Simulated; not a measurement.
Values are calculated unless marked as measured or tabulated.
Exchange energies: the exact (Fock) value of the Kohn-Sham orbitals and density-functional approximations, as 100 (|E| - |E exact|)/|E exact|, negative where the magnitude is too small. Species: Tm51+ [Ar]; Ra2+ [Rn]; He [He]; Ne [Ne]. Level of theory: non-relativistic Kohn-Sham, exchange-only LDA, spin-polarised, spherical densities, point nucleus (a radial shooting solver on a logarithmic mesh with Libxc functionals). Every spin shell is full or empty, so the densities are truly spherical. Functionals are evaluated on that one density, not self-consistently.

exact (hartree): Tm51+ -149.531; Ra2+ -400.936; He -0.986982; Ne -11.9739
LDA: Tm51+ -6.38; Ra2+ -3.69; He -13.60; Ne -8.66
B88: Tm51+ +0.21; Ra2+ +0.02; He +0.38; Ne +0.50
PBE: Tm51+ -0.36; Ra2+ -0.38; He -0.74; Ne -0.08
PBEsol: Tm51+ -2.77; Ra2+ -1.77; He -5.29; Ne -3.43
revPBE: Tm51+ -0.04; Ra2+ -0.30; He +0.74; Ne +0.49
RPBE: Tm51+ +0.04; Ra2+ -0.27; He +1.01; Ne +0.67
PW91: Tm51+ +0.08; Ra2+ 0.00; He -0.43; Ne +0.32
PW86: Tm51+ +0.29; Ra2+ -0.46; He +1.21; Ne +1.20
AM05: Tm51+ -5.66; Ra2+ -3.51; He -10.34; Ne -7.32
SOGGA: Tm51+ -2.81; Ra2+ -1.78; He -5.50; Ne -3.49
B86b: Tm51+ +0.19; Ra2+ -0.05; He +0.23; Ne +0.61
r2SCAN: Tm51+ -0.03; Ra2+ -0.23; He +0.72; Ne +0.45
MS2: Tm51+ -0.17; Ra2+ -0.71; He +0.95; Ne +0.67
Tao-Mo: Tm51+ -0.41; Ra2+ -0.87; He +0.96; Ne +0.60
MVS: Tm51+ -0.14; Ra2+ +0.03; He +0.78; Ne +0.23

Run times: 4 timed runs behind this took 0.07 to 0.33 s of wall time each, on one thread (processor not recorded).
